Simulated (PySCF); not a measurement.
A survey of $^{31}$P NMR shifts

[PySCF: GFN2-xTB structure; shielding tensors at PBE0/pcSseg-1 (GIAO); averaged over atoms made equivalent by symmetry, fast rotation or ring inversion; gas phase; single conformer; relativity neglected]

Shieldings were converted by a linear fit to measured shifts: $^{31}$P: δ = 270.09 − 0.828σ (rms 18.1 ppm, 64 shifts vs H3PO4, solution or neat liquid). A few per cent of atoms miss by over 2 rms, more outside the fitted compound classes.

Task: Give the $^{31}$P shifts of `C#CC/P=P/C(C)(C)C`, `COC(=O)c1oc([SiH3])cp1`, `[SiH3][Si@@H]([SiH2]P)n1cccc1`, `CP(C)P1C=CCC=C1`, `C=C/P=P/C1CCCC1`.

Result: 
| compound | environment | δ (ppm) |
| --- | --- | --- |
| [CH:1]#[C:2][CH2:3]/[P:4]=[P:5]/[C:6]([CH3:7])([CH3:8])[CH3:9] | P5: phosphorus bonded to C, P | 608.8 |
| [CH:1]#[C:2][CH2:3]/[P:4]=[P:5]/[C:6]([CH3:7])([CH3:8])[CH3:9] | P4: phosphorus bonded to C, P | 526.4 |
| COC(=O)c1oc([SiH3])cp1 | phosphorus bonded to 2 C, in a 5-membered ring | 161.9 |
| [SiH3][Si@@H]([SiH2]P)n1cccc1 | phosphorus bonded to Si, 2 H | -243.0 |
| [CH3:1][P:2]([CH3:3])[P:4]1[CH:5]=[CH:6][CH2:7][CH:8]=[CH:9]1 | P4: phosphorus bonded to 2 C, P, in a 6-membered ring | -48.2 |
| [CH3:1][P:2]([CH3:3])[P:4]1[CH:5]=[CH:6][CH2:7][CH:8]=[CH:9]1 | P2: phosphorus bonded to 2 C, P | -58.2 |
| [CH2:1]=[CH:2]/[P:3]=[P:4]/[CH:5]1[CH2:6][CH2:7][CH2:8][CH2:9]1 | P4: phosphorus bonded to C, P | 542.4 |
| [CH2:1]=[CH:2]/[P:3]=[P:4]/[CH:5]1[CH2:6][CH2:7][CH2:8][CH2:9]1 | P3: phosphorus bonded to C, P | 495.6 |

Time and hardware: 5 timed runs behind this (PBE0/pcSseg-1 NMR shielding; inputs of 17 to 21 atoms) needed 37 s to 2.2 min of wall time each (median 65 s), on one thread of Arm Neoverse N1 or Arm Neoverse V1 (where recorded). Some hosts were shared with other jobs.
